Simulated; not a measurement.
`O[Si](O)(O)[O][Sn]([Cl])([Cl])[Cl]` + `CNC(C)C` → `CC(C)[NH][Sn]([Cl])([Cl])[Cl]` + `CO[Si](O)(O)O`  (formal exchange of groups at the Sn–O bond)

Isolated molecules relaxed with PBE0-D4/def2-TZVP; ΔE leaves out vibrations. CCSD(T)/CBS adds triple-zeta CCSD(T) − MP2 to the extrapolated MP2 energy (def2 sets, frozen cores). Functionals use def2-TZVPP. def2 core potentials past Kr. For Sn outer-core shells are correlated without core-valence functions, which leaves a few kJ/mol of doubt a bond. Each species was taken in one conformer, which may not be the lowest.

| level | ΔE (kcal/mol) | difference from CCSD(T)/CBS |
| --- | --- | --- |
| B97M-V | 15.1 | 1.6 |
| PBE0-D4 | 13.3 | -0.2 |
| r2SCANh-D4 | 13.8 | 0.3 |
| ωB97X-V | 13.8 | 0.3 |
| PBE-QIDH | 13.7 | 0.2 |
| r2SCAN | 13.7 | 0.2 |
| HF/def2-SVP | 15.7 | 2.2 |
| CCSD/def2-SVP | 15.6 | 2.1 |
| HF/def2-TZVPP | 15.4 | 1.9 |
| SCS-MP2/def2-QZVPP | 13.2 | -0.3 |
| CCSD(T)/CBS | 13.5 | 0 |

Largest T1 diagnostic among the species: 0.012.

In def2-TZVPP, CCSD(T) changes the Hartree–Fock value by −2.2 kcal/mol (the triples alone add −0.3 kcal/mol) and MP2 changes it by −2.7 kcal/mol. At CCSD(T), def2-SVP lies +1.8 kcal/mol from the extrapolated value and def2-TZVPP −0.3 kcal/mol.

CCSD(T)/CBS has its own doubt, a few kJ/mol and more with outer-core shells, so smaller differences from it don't rank the levels.

Wall-clock times of runs on species here (12 to 16 atoms): PBE0-D4/def2-TZVPP single point (4 runs), 3.4 to 11 s each on 4 to 5 threads, plus one NVIDIA H100 GPU for 2 of the runs; CCSD(T)/def2-TZVPP single point (4 runs), 21 s to 9.6 min each on 4 to 5 threads, plus one NVIDIA H100 GPU for 2 of the runs. They ran on AMD EPYC 7R13 or Arm Neoverse V2 (where recorded). Some hosts and some GPUs were shared, so the times are rough. The program was a development build.
